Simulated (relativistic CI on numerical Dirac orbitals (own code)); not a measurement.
**Es2+: 5d photoemission**

Computed with this model: Dirac-Coulomb-Breit CI, KLI orbitals optimised for each configuration, model QED (radiative potential, 1s self-energy scaled to tabulated hydrogen-like ionisation energies), valence Slater integrals scaled by 0.9, multiplet model of photoemission in the sudden approximation; configurations [Rn] 5f11 → [Xe] 4f14 5d9 5f11 6s2 6p6; 80 K; Lorentzian 0.8 eV and Gaussian 0.6 eV FWHM. Energies are those of the free ion, without screening or charge transfer. The energies are binding energies and can lie tens of eV above those of solids. S is read from ⟨S²⟩ = S(S + 1).

Computed curve for free ion, scaled to 100 at the maximum (points under 2 are left out and the grid is thinned):

```csv
Energy (eV),Intensity
142.5,2.0
143.4,3.0
144.4,5.3
145.3,11.8
146.2,51.3
147.2,85.5
148.1,94.1
149.1,41.4
150.0,38.9
150.9,28.1
151.9,23.0
152.8,24.0
153.7,27.0
154.7,50.6
155.6,19.1
156.5,16.8
157.5,31.6
158.4,39.9
159.3,38.7
160.3,43.1
161.2,17.6
162.2,17.9
163.1,21.8
164.0,8.7
165.0,4.3
165.9,4.4
166.8,7.6
167.8,20.9
168.7,54.5
169.6,60.6
170.6,20.3
171.5,12.4
172.4,33.2
173.4,29.2
174.3,17.6
175.3,56.5
176.2,15.8
177.1,5.3
178.1,3.7
179.0,2.1
```

The ground state has S = 1.43, and the centroid lies at 158.73 eV.
